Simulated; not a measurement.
Polarisabilities and homonuclear dispersion coefficients (atomic units). All-electron calculation, scalar-relativistic Kohn-Sham, LDA (Slater exchange, Perdew-Wang correlation), spin-unpolarised, spherical densities, finite nucleus; Fermi nuclear charge, rms radius of each element as measured or else 0.836 A^(1/3) + 0.57 fm. Program: a radial shooting solver on a logarithmic mesh with Libxc functionals. Response by self-consistent Sternheimer equations with the Hartree and adiabatic LDA kernel, the relativistic mass of each level held fixed and spin-orbit coupling left out. For heavy and open-shell atoms this level of theory can miss by tens of per cent. "Uncoupled" leaves out the induced potential. Quadrupole and octupole values are given only where no p, d or f shell is open.

| species | configuration | alpha1 (bohr^3) | alpha1, uncoupled | C6 | recommended alpha1 |
|---|---|---|---|---|---|
| Pa3+ | [Rn] 5f2 | 12.63 | 27.38 | 81.39 | - |
| Ge | [Ar] 3d10 4s2 4p2 | 48.03 | 67.10 | 416.7 | 40 +/- 1 |
| Ta | [Xe] 4f14 5d3 6s2 | 77.96 | 165.3 | 973.4 | 74 +/- 20 |
| At3+ | [Hg] 6p2 | 11.12 | 18.61 | 77.25 | - |
| W+ | [Xe] 4f14 5d4 6s1 | 34.82 | 61.35 | 298.0 | - |

Recommended values: Schwerdtfeger and Nagle, table of static dipole polarisabilities (2023 update), measured or computed.

Beside tabulated values, note that spin-unpolarised runs miss the spin-polarisation part of the exchange energy of open shells.

Time and hardware: 5 timed runs behind this took 1 to 2.6 s of wall time each (median 1.9 s), on one thread (processor not recorded).
